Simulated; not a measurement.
Geometry optimisation of C₆H₁₆Si₄⁻, a cluster cut from zinc blende SiC (hydrogen-capped).

```yaml
crystal:
  periodic: [false, false, false]
  atoms:
    - {symbol: C, position_ang: [0.005029, -2.179276, 0.003973]}
    - {symbol: C, position_ang: [-0.001952, -0.004016, -2.179270]}
    - {symbol: C, position_ang: [-2.179375, -0.004955, 0.001817]}
    - {symbol: C, position_ang: [0.001810, 0.003981, 2.179299]}
    - {symbol: C, position_ang: [-0.004877, 2.179243, -0.003690]}
    - {symbol: C, position_ang: [2.179212, 0.005009, -0.002118]}
    - {symbol: Si, position_ang: [-1.108397, -1.114533, -1.106876]}
    - {symbol: Si, position_ang: [1.113412, -1.105234, 1.110940]}
    - {symbol: Si, position_ang: [1.106266, 1.110502, -1.112993]}
    - {symbol: Si, position_ang: [-1.111635, 1.109364, 1.108892]}
    - {symbol: H, position_ang: [0.637204, -2.842266, -0.626562]}
    - {symbol: H, position_ang: [-0.623801, -2.843304, 0.636741]}
    - {symbol: H, position_ang: [0.630109, -0.634960, -2.841977]}
    - {symbol: H, position_ang: [-0.635032, 0.624190, -2.843588]}
    - {symbol: H, position_ang: [-2.841136, -0.636265, 0.634490]}
    - {symbol: H, position_ang: [-2.844640, 0.623574, -0.629963]}
    - {symbol: H, position_ang: [-0.627072, -0.627440, 2.844559]}
    - {symbol: H, position_ang: [0.631977, 0.637812, 2.841049]}
    - {symbol: H, position_ang: [-0.637654, 2.840907, -0.634991]}
    - {symbol: H, position_ang: [0.625636, 2.844636, 0.625991]}
    - {symbol: H, position_ang: [2.843400, -0.625901, -0.632655]}
    - {symbol: H, position_ang: [2.842042, 0.638667, 0.627079]}
    - {symbol: H, position_ang: [-1.980119, -1.991198, -1.977505]}
    - {symbol: H, position_ang: [1.989257, -1.974582, 1.984766]}
    - {symbol: H, position_ang: [1.976318, 1.984075, -1.988390]}
    - {symbol: H, position_ang: [-1.985973, 1.981951, 1.980993]}
basis:
  gaussian: {orbitals: def2-SVP}
total_charge: -1
magnetization: {spin_polarized: true, initial_magnetization: 1}
hamiltonian: {xc: pbe, dispersion: d4}
scf: {lower_state_search: "off"}
output: {orbitals: {seedname: orbitals}}
relax: {f_tol: 0.03, max_steps: 70}
```

```sh
$ dft run in.yaml --threads 2 --pin off --events-out ev --progress --plain --max-ram 32768MiB --backend cuda --devices 0, --max-vram 18GiB
```

Shortened log:

```
Functional definition: PBE
mean field -37955.05360469 eV, -1394.8224931130 hartree, gradient 3.4e-6 eV, S^2 0.751181; 0 other end points of the search recorded, 0 dependent functions left out
relax step   1: F+E_penalty+E_count = -37956.24291837 eV  Δ(F+E_penalty+E_count) = +0.000e0 eV  max|allowed force component| = 9.129e-1 eV/Å  Δτ_max = 0.0000 Å  (20 SCF iters, accepted)
mean field -37955.29004897 eV, -1394.8311822799 hartree, gradient 2.0e-6 eV, S^2 0.751393; 0 other end points of the search recorded, 0 dependent functions left out
relax step   2: F+E_penalty+E_count = -37956.47812023 eV  Δ(F+E_penalty+E_count) = -2.352e-1 eV  max|allowed force component| = 1.764e-1 eV/Å  Δτ_max = 0.0610 Å  (23 SCF iters, accepted)
mean field -37955.30289068 eV, -1394.8316542042 hartree, gradient 4.2e-6 eV, S^2 0.751414; 0 other end points of the search recorded, 0 dependent functions left out
relax step   3: F+E_penalty+E_count = -37956.48941233 eV  Δ(F+E_penalty+E_count) = -1.129e-2 eV  max|allowed force component| = 2.606e-2 eV/Å  Δτ_max = 0.0143 Å  (19 SCF iters, accepted)
Total energy: -37956.48947312 eV, -1394.8752603045 hartree
Atom 0 at     0.005081    -2.216873     0.004007 Å, force     0.000145    -0.025973    -0.000043 eV/Å
Atom 1 at    -0.001979    -0.004024    -2.216884 Å, force    -0.000100    -0.000224    -0.025996 eV/Å
Atom 2 at    -2.216909    -0.005047     0.001907 Å, force    -0.026007     0.000041     0.000037 eV/Å
Atom 3 at     0.001902     0.004004     2.216890 Å, force     0.000112     0.000076     0.025929 eV/Å
Atom 4 at    -0.005020     2.216869    -0.003878 Å, force     0.000079     0.026060     0.000026 eV/Å
Atom 5 at     2.216861     0.005069    -0.002038 Å, force     0.025918    -0.000056     0.000084 eV/Å
Atom 6 at    -1.070540    -1.076436    -1.069137 Å, force     0.008915     0.008927     0.008766 eV/Å
Atom 7 at     1.075407    -1.067591     1.073002 Å, force    -0.008866     0.008778    -0.008869 eV/Å
Atom 8 at     1.068573     1.072556    -1.074928 Å, force    -0.008810    -0.008786     0.008947 eV/Å
Atom 9 at    -1.073592     1.071502     1.071049 Å, force     0.008872    -0.008915    -0.008865 eV/Å
Atom 10 at     0.641287    -2.884527    -0.630588 Å, force    -0.014608     0.011889     0.014597 eV/Å
Atom 11 at    -0.627968    -2.885298     0.640940 Å, force     0.014501     0.011947    -0.014572 eV/Å
Atom 12 at     0.634153    -0.638996    -2.884247 Å, force    -0.014620     0.014570     0.011875 eV/Å
Atom 13 at    -0.639192     0.628432    -2.885604 Å, force     0.014595    -0.014462     0.011951 eV/Å
Atom 14 at    -2.883053    -0.640548     0.638787 Å, force     0.011896     0.014520    -0.014579 eV/Å
Atom 15 at    -2.886853     0.627520    -0.633908 Å, force     0.011932    -0.014527     0.014588 eV/Å
Atom 16 at    -0.631193    -0.631474     2.886654 Å, force     0.014469     0.014591    -0.011956 eV/Å
Atom 17 at     0.636218     0.641888     2.883205 Å, force    -0.014542    -0.014640    -0.011861 eV/Å
Atom 18 at    -0.642134     2.882638    -0.639540 Å, force     0.014543    -0.011947     0.014515 eV/Å
Atom 19 at     0.629387     2.887187     0.629708 Å, force    -0.014639    -0.011903    -0.014592 eV/Å
Atom 20 at     2.885688    -0.629829    -0.636707 Å, force    -0.011911     0.014625     0.014537 eV/Å
Atom 21 at     2.884108     0.642896     0.631356 Å, force    -0.011914    -0.014604    -0.014521 eV/Å
Atom 22 at    -1.969525    -1.980417    -1.966965 Å, force    -0.008299    -0.008317    -0.008291 eV/Å
Atom 23 at     1.978558    -1.964132     1.974110 Å, force     0.008320    -0.008282     0.008302 eV/Å
Atom 24 at     1.965916     1.973296    -1.977642 Å, force     0.008310     0.008299    -0.008317 eV/Å
Atom 25 at    -1.975170     1.971316     1.970462 Å, force    -0.008293     0.008312     0.008308 eV/Å
Dipole moment:    -0.000017     0.000010    -0.000003 e Å
Checks for a lower state left out: stability, starts, cluster_reference, orbital_swaps, neighbouring_geometries, increment
```

Run time 24 s (2 threads of AMD EPYC 7R13 on a shared host and a share (18 GiB) of an NVIDIA H100 80GB HBM3), peak host memory 0.89 GiB.

The highest occupied level of the relaxed charge -1 doublet lies above zero (up to 3.00 eV). By energy differences it is unbound by 1.34 eV (each at its own geometry, against the charge 0 singlet, at PBE0-D4/def2-TZVP) and held by the finite basis.
